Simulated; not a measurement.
Relaxations of different proposals for one formula. C4H7F, drawn as C/C=C(/C)F. Multiplicity 1 throughout.

Start A:

```xyz
12

C      1.4929     1.0219     0.6696
C      0.1007     0.5546     0.3726
C     -0.1283    -0.5430    -0.3630
C     -1.5293    -0.9912    -0.6471
F      0.9117    -1.2654    -0.8620
H      1.6435     2.0460     0.2674
H      1.6663     1.0250     1.7665
H      2.2268     0.3387     0.1932
H     -0.7354     1.1261     0.7674
H     -1.7076    -1.0037    -1.7427
H     -2.2532    -0.2940    -0.1748
H     -1.6879    -2.0150    -0.2471
```
Charge 0, spin multiplicity 1.

Method: PBE0-D3(BJ)/def2-TZVP, restricted as run.

```tsv
	start	first stationary point	final structure	point group; torsions H6-C1-C2-C3, F5-C3-C4-H10 (°)	ΔE (kcal/mol)
A	torsions set: H6-C1-C2-C3 = 120 deg, F5-C3-C4-H10 = -60 deg	minimum	same bonds	Cs; 121, -59	0.0
B	torsions set: H6-C1-C2-C3 = 180 deg, F5-C3-C4-H10 = -60 deg	minimum	same bonds	Cs; -121, -59	0.0
C	flat 2D drawing taken as the geometry	minimum	same bonds	Cs; 121, -59	0.0
D	torsions set: H6-C1-C2-C3 = 0 deg, F5-C3-C4-H10 = -120 deg	first-order saddle (Cs; mode on H; against the end: another conformation, F–C–C–H torsions 0/120/180° against 59/180°)	same bonds	Cs; 0, 180	0.0
E	torsions set: H6-C1-C2-C3 = -120 deg, F5-C3-C4-H10 = -60 deg	minimum	same bonds	Cs; -121, -59	0.0
F	force-field geometry of the drawing	saddle of order 2 (Cs; mode on H; against the end: another conformation, C–C–C–H torsions 0/60/180° against 0/121°)	same bonds	Cs; 0, -59	0.0
G	torsions set: H6-C1-C2-C3 = -60 deg, F5-C3-C4-H10 = 60 deg	minimum	same bonds	Cs; 0, 59	0.0
H	torsions set: H6-C1-C2-C3 = 60 deg, F5-C3-C4-H10 = 180 deg	minimum	same bonds	Cs; 121, 180	0.0
```

A symmetric start tends to keep its symmetry and may stop on a saddle point; such points were followed down their imaginary modes. ΔE is the electronic energy of the final structure above the lowest one found. Bonds are judged by distance (1.2 times the sum of covalent radii, 1.32 for bridging hydrogen, 1.5 where pieces are held stiffly; atoms across a flat four-ring of two O, N, S or halogen bridges, and doubly bridged s-block atoms, are not joined). A few starts can't show that the lowest structure is among them.
C: The run left the plane of its flat start without a push: numerical noise or an electronic solution of lower symmetry broke it.
